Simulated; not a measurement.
Trend from Hf4+ to Rn4+: ionisation energy by Delta-SCF between NIST ground configurations, and size. Method: Dirac Kohn-Sham, PBE, spin-unpolarised, spherical densities, finite nucleus; open shells are shared between the two j in proportion to 2j + 1; Fermi nuclear charge, rms radius of each element as measured or else 0.836 A^(1/3) + 0.57 fm; computed with a radial shooting solver on a logarithmic mesh with Libxc functionals.

species       configuration  configuration of the ion  IE (eV)  NIST (eV)       kind   -e(HOMO) (eV)  outermost  <r> outermost (bohr)
Hf4+              [Xe] 4f14                 [Xe] 4f13   69.543      68.37  semi-emp.  57.045 (4f7/2)      5p3/2                  1.33
Ta4+          [Xe] 4f14 5d1                 [Xe] 4f14   47.516      48.27  semi-emp.  40.731 (5d5/2)      5d5/2                  1.75
W4+           [Xe] 4f14 5d2             [Xe] 4f14 5d1   50.060       51.6  semi-emp.  43.030 (5d5/2)      5d5/2                  1.68
Re4+          [Xe] 4f14 5d3             [Xe] 4f14 5d2   52.586         52     theory  45.306 (5d5/2)      5d5/2                  1.61
Os4+          [Xe] 4f14 5d4             [Xe] 4f14 5d3   55.093         55     theory  47.555 (5d5/2)      5d5/2                  1.55
Ir4+          [Xe] 4f14 5d5             [Xe] 4f14 5d4   57.579         57     theory  49.777 (5d5/2)      5d5/2                  1.50
Pt4+          [Xe] 4f14 5d6             [Xe] 4f14 5d5   60.045         56     theory  51.972 (5d5/2)      5d5/2                  1.45
Au4+          [Xe] 4f14 5d7             [Xe] 4f14 5d6   62.493         60     theory  54.143 (5d5/2)      5d5/2                  1.40
Hg4+          [Xe] 4f14 5d8             [Xe] 4f14 5d7   64.926       61.2       exp.  56.294 (5d5/2)      5d5/2                  1.36
Tl4+          [Xe] 4f14 5d9             [Xe] 4f14 5d8   67.345       62.6       exp.  58.425 (5d5/2)      5d5/2                  1.31
Pb4+         [Xe] 4f14 5d10             [Xe] 4f14 5d9   69.753       68.8  semi-emp.  60.540 (5d5/2)      5d5/2                  1.28
Bi4+     [Xe] 4f14 5d10 6s1            [Xe] 4f14 5d10   56.500      54.86       exp.  50.864 (6s1/2)      6s1/2                  1.95
Po4+                   [Hg]        [Xe] 4f14 5d10 6s1   59.612         57     theory  53.785 (6s1/2)      6s1/2                  1.89
At4+               [Hg] 6p1                      [Hg]   47.442     50.390  semi-emp.  40.805 (6p3/2)      6p3/2                  2.23
Rn4+               [Hg] 6p2                  [Hg] 6p1   50.332         53     theory  43.293 (6p3/2)      6p3/2                  2.14

Reference values: NIST Atomic Spectra Database (exp. = measured, semi-emp. = semi-empirical, theory = theoretical value adopted there). Spin polarisation and multiplet splitting are left out, so open shells lie too high by an amount that depends on their filling. Sharing an open shell by 2j + 1 raises it above the true ground level by a part of the spin-orbit splitting, which enters the differences from NIST.

Beside tabulated values, note that spin-unpolarised runs miss the spin-polarisation part of the exchange energy of open shells.

Timing: 30 timed runs behind this needed 0.22 to 0.32 s of wall time each (median 0.24 s), on one thread (processor not recorded).
